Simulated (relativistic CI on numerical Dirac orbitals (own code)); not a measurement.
**Fm³⁺ (5f11) in a crystal field**

Calculated by Dirac-Coulomb-Breit CI, KLI orbitals optimised for each configuration, QED by a radiative potential, one configuration in a parametric crystal field, unscaled Slater integrals (own radial code). With so little scaling, terms lie 10 to 35 % too far apart, which can change the order of excited levels.

Field parameters in Wybourne normalisation; cubic f-shell fields have B⁴₄ = √(5/14) B⁴₀ and B⁶₄ = −√(7/2) B⁶₀. The field is a parameter set, without covalency.

S is read from ⟨S²⟩ = S(S + 1).

Powder χT (cm³ K mol⁻¹) by Van Vleck's formula, with temperature-independent terms:

| Field | 2 K | 5 K | 10 K | 20 K | 50 K | 100 K | 200 K | 300 K |
| --- | --- | --- | --- | --- | --- | --- | --- | --- |
| D3d, B20 = 3380, B40 = -4070, B43 = 860, B60 = -400, B63 = -1290, B66 = -1310 cm⁻¹ | 5.57 | 5.76 | 6.08 | 6.72 | 8.31 | 9.54 | 10.3 | 10.5 |
| D3d, B20 = -3700, B40 = -3260, B43 = -3770, B60 = -630, B63 = 1360, B66 = 640 cm⁻¹ | 9.78 | 9.79 | 9.8 | 9.82 | 9.9 | 10 | 10.3 | 10.5 |
| D4h, B20 = 5530, B40 = 5460, B44 = 200, B60 = -420, B64 = -100 cm⁻¹ | 2.57 | 3.21 | 4.26 | 6 | 8.34 | 9.59 | 10.5 | 10.8 |
| Oh, B40 = -2140, B60 = -620 cm⁻¹ | 7.69 | 7.75 | 7.84 | 8.02 | 8.58 | 9.33 | 10.2 | 10.6 |
| Oh, B40 = -4540, B60 = 660 cm⁻¹ | 3.54 | 3.89 | 4.47 | 5.63 | 8.3 | 9.81 | 10.4 | 10.7 |
| Oh, B40 = 3150, B60 = 400 cm⁻¹ | 7.45 | 7.61 | 7.88 | 8.38 | 9.5 | 10.3 | 10.8 | 11 |

Task: For D3d, B20 = -3700, B40 = -3260, B43 = -3770, B60 = -630, B63 = 1360, B66 = 640 cm⁻¹: what effective moment follows at 300 K?

Result: μ_eff = √(8χT) = 9.15 μB. The LS value g√(J(J + 1)) of the free ion's ⁴I°15/2 level is 9.58 μB.
